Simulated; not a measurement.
Results at the PBE0-D4/def2-TZVP geometry: LUMO energy (ωB97M-V/def2-TZVPP) 0.54 eV; LUMO energy (PBE0/def2-TZVPP) -1.47 eV; HOMO–LUMO gap (ωB97M-V/def2-TZVPP) 12.22 eV.

Each molecule was computed in one conformer, which needn't be the lowest.

Problem. Which molecule gave them?
A. `[F][Ga-]([F])([F])[SeH2+]`
B. `[AlH3-][O+]([SiH3])[SiH3]`
C. `C[B-]([PH3+])(Cl)Cl`
D. `C[NH+](C)[GaH3-]`

Solution. A. The others give `[AlH3-][O+]([SiH3])[SiH3]`: 0.60, -1.15, 10.53; `C[NH+](C)[GaH3-]`: 1.70, 0.20, 11.39; `C[B-]([PH3+])(Cl)Cl`: 1.57, -0.24, 11.57.

Wall times of runs on species here: PBE0-D4/def2-TZVP vibrational analysis (3 runs), 88 s to 5.8 min each. They ran on 4 threads of Intel Xeon Platinum 8488C (where recorded). Some shared hosts; development build.
